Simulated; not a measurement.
The numbers below are computed, except where a source is named.
Md IV, configuration [Rn] 5f12. Level of theory: non-relativistic Kohn-Sham, LDA (Slater exchange, Perdew-Wang correlation), spin-unpolarised, spherical densities, point nucleus; relativity is left out, which matters for an element this heavy (a radial shooting solver on a logarithmic mesh with Libxc functionals).

Unscreened Slater integrals over Kohn-Sham orbitals (cm^-1).

integral,value
"F0(5f,5f)",206730
"F2(5f,5f)",103520
"F4(5f,5f)",68033
"F6(5f,5f)",50138
"F0(5f,6p)",142880
"F2(5f,6p)",55715
"G2(5f,6p)",28421
"G4(5f,6p)",22085
"F0(5f,6s)",155070
"G3(5f,6s)",31789
"F0(5f,5d)",232280
"F2(5f,5d)",115060
"F4(5f,5d)",75766
"G1(5f,5d)",141160
"G3(5f,5d)",87952
"G5(5f,5d)",63029
"F0(6p,6p)",121190
"F2(6p,6p)",66621
"F0(6p,6s)",127330
"G1(6p,6s)",88029
"F0(6p,5d)",149390
"F2(6p,5d)",45262
"G1(6p,5d)",11019
"G3(6p,5d)",11062
"F0(6s,6s)",134810
"F0(6s,5d)",163550
"G2(6s,5d)",15742
"F0(5d,5d)",269360
"F2(5d,5d)",142470
"F4(5d,5d)",97346

Derived for the open shells (J is the average intra-shell exchange parameter used in DFT+U). 5f: F4/F2 = 0.657, F6/F2 = 0.484, J = (286 F2 + 195 F4 + 250 F6)/6435 = 8611 cm^-1.

Timing: the calculation behind this took 0.19 s of wall time on one thread (processor not recorded).
